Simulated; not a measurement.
`BCB(B)F` + `C=CN[SiH3]` → `BN([SiH3])C=C` + `BB(C)F` at 600 K and 1 bar (ligand exchange at a B–C bond).

Calculated with an electronic-structure code (gas phase, PBE0-D4/def2-TZVP geometries, no zero-point term in ΔE). CCSD(T)/CBS is the MP2 limit (def2-TZVPP, def2-QZVPP) plus CCSD(T) − MP2 in def2-TZVPP, frozen cores. This one scheme is used for every species. Each species was taken in one conformer, which may not be the lowest.

```json
{"species": "`BCB(B)F`", "CCSD(T)/CBS energy (Eh)": "-215.84147", "H − E (kJ/mol)": "258.1", "S (J/(mol·K))": "441.8"}
{"species": "`C=CN[SiH3]`", "CCSD(T)/CBS energy (Eh)": "-424.08767", "H − E (kJ/mol)": "277.8", "S (J/(mol·K))": "408.2"}
{"species": "`BN([SiH3])C=C`", "CCSD(T)/CBS energy (Eh)": "-449.51164", "H − E (kJ/mol)": "320.8", "S (J/(mol·K))": "436.5"}
{"species": "`BB(C)F`", "CCSD(T)/CBS energy (Eh)": "-190.46407", "H − E (kJ/mol)": "215.7", "S (J/(mol·K))": "392.5"}
```

H − E and S are ideal-gas, rigid-rotor, harmonic terms from PBE0-D4/def2-TZVP, for one conformer and one mirror image of each species. 1 Eh = 2625.50 kJ/mol, R = 8.31446 J/(mol·K).

By hand: ΔE, ΔH, ΔS and ΔG.

ΔE = (-449.51164) + (-190.46407) − (-215.84147) − (-424.08767) = -0.04657 Eh = -122.3 kJ/mol. Δ(H − E) = 320.8 + 215.7 − 258.1 − 277.8 = 0.6, so ΔH = -121.7 kJ/mol. ΔS = 436.5 + 392.5 − 441.8 − 408.2 = -21.0 J/(mol·K). ΔG = -121.7 − 600 × (-21.0)/1000 = -109.1 kJ/mol.

By hand: the equilibrium constant, and the temperature at which ΔG would vanish if ΔH and ΔS stayed fixed.

log₁₀ K = −ΔG/(RT ln 10) = 9.5. ΔG = 0 at ΔH/ΔS = 5795 K, far beyond where these terms or the molecules hold.

ΔH outweighs TΔS. A doubt of 5 kJ/mol in ΔE shifts log₁₀ K by 0.4 here. Other conformers and mirror images would add mixing entropy, several J/(mol·K) or more a flexible species. Modes under 60 cm⁻¹, often nearly free rotors, make the harmonic entropy too high. These are equilibria of isolated gas molecules and say nothing of rates. Largest T1 diagnostic: 0.013 (customary marks: 0.02 for closed shells, 0.045 for open ones).

Wall times of runs on species here (9 to 13 atoms): PBE0-D4/def2-TZVPP single point (4 runs), 2 to 4 s each on 2 threads, plus one NVIDIA H100 GPU for one of the runs; PBE0-D4/def2-TZVP relaxation (4 runs), 6 to 91 s each on 2 threads, plus one NVIDIA H100 GPU for 2 of the runs; CCSD(T)/def2-TZVPP single point (4 runs), 3.6 s to 9.5 min each on 2 threads, plus one NVIDIA H100 GPU for 2 of the runs; PBE0-D4/def2-TZVP vibrational analysis (4 runs), 75 s to 3.6 min each on 2 threads, plus one NVIDIA H100 GPU for 2 of the runs. They ran on various AMD EPYC and Arm Neoverse processors. The hosts and some GPUs were shared, and the program was a development build.
